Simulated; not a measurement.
Consider the redistribution: `NC1=C[SiH]1Cl` + `CBCF` → `NC1=C[SiH2]1` + `CBC(F)Cl`.

Gas-phase electronic energies from the program, PBE0-D4/def2-TZVP geometries. CCSD(T)/CBS adds triple-zeta CCSD(T) − MP2 to the extrapolated MP2 energy (def2 sets, frozen cores). DFT in def2-TZVPP. Each species was taken in one conformer, which may not be the lowest. Close contacts that the SMILES don't draw, and that count in the energies: Cl···B 2.39 Å in `CBC(F)Cl`.

| species | PBE0 energy (Eh) |
| --- | --- |
| `NC1=C[SiH]1Cl` | -882.70788 |
| `CBCF` | -204.34940 |
| `NC1=C[SiH2]1` | -423.17858 |
| `CBC(F)Cl` | -663.82058 |

Problem. Work out ΔE.

Solution. ΔE = (-423.17858) + (-663.82058) − (-882.70788) − (-204.34940) = 0.05812 Eh = +36.5 kcal/mol. CCSD(T)/CBS gives +36.9 kcal/mol.

Largest T1 diagnostic among the species: 0.013.

In def2-TZVPP, CCSD(T) changes the Hartree–Fock value by −5.9 kcal/mol (the triples alone add −1.4 kcal/mol) and MP2 changes it by −4.7 kcal/mol. From PBE to PBE0 (25 % exact exchange), in def2-TZVPP and without D4, ΔE moves by +2.3 kcal/mol.

Wall-clock times of runs on species here (9 to 10 atoms): PBE0-D4/def2-TZVPP single point (4 runs), 1.9 to 3 s each on 2 to 4 threads; PBE0-D4/def2-TZVP vibrational analysis (2 runs), 92 s to 2 min each on 2 threads. They ran on various Arm Neoverse and Intel Xeon processors. The hosts were shared with other jobs. The program was a development build.
